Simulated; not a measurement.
Species: U LXXVII. Configuration: [Ne] 3s2 3p4.

Calculated with a radial shooting solver on a logarithmic mesh with Libxc functionals: Dirac Kohn-Sham, BLYP, spin-unpolarised, spherical densities, finite nucleus; open shells fill j = l - 1/2 first; Fermi nuclear charge, rms radius 5.8571 fm.

Energy parts (eV):
| part | energy |
|---|---|
| total | -562114.00 |
| kinetic | 724342.52 |
| electron-nucleus | -1327618.90 |
| Hartree | 47400.34 |
| exchange-correlation | -6237.96 |

Orbitals (lengths in bohr, moments of r in powers of bohr; r(max) is where P^2 peaks):
| orbital | occ. | eigenvalue (eV) | <r> | <r^2> | r(max) |
|---|---|---|---|---|---|
| 1s1/2 | 2 | -122600.3 | 0.01366 | 0.0002619 | 0.008130 |
| 2s1/2 | 2 | -28299.42 | 0.05604 | 0.003786 | 0.04836 |
| 2p1/2 | 2 | -27630.35 | 0.04532 | 0.002600 | 0.03447 |
| 2p3/2 | 4 | -23728.67 | 0.05526 | 0.003711 | 0.04327 |
| 3s1/2 | 2 | -11276.52 | 0.1381 | 0.02194 | 0.1317 |
| 3p1/2 | 2 | -11026.13 | 0.1286 | 0.01936 | 0.1212 |
| 3p3/2 | 2 | -9975.946 | 0.1437 | 0.02394 | 0.1367 |

The highest occupied level is 3p3/2 at -9975.9 eV. The electron density at the nucleus is 6.112e+06 e/bohr^3.

Run time: the calculation behind this took 0.06 s on one thread (processor not recorded).
